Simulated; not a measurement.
Input:

Input:
```yaml
crystal:
  periodic: [false, false, false]
  atoms:
    - {symbol: Mn, position_ang: [0.00000000, 0.00000000, 0.00000000]}
basis:
  gaussian:
    orbitals: def2-TZVPD
hamiltonian:
  xc: {name: B2PLYP}
total_charge: 1
magnetization: {spin_polarized: true, initial_magnetization: 6}
correlation: {electrons: outside_noble_gas}
scf: {lower_state_search: full}
```

Task: Predict the final energy.

Result: -1150.43895 Eh (B2PLYP/def2-TZVPD). The basis has 48 functions.
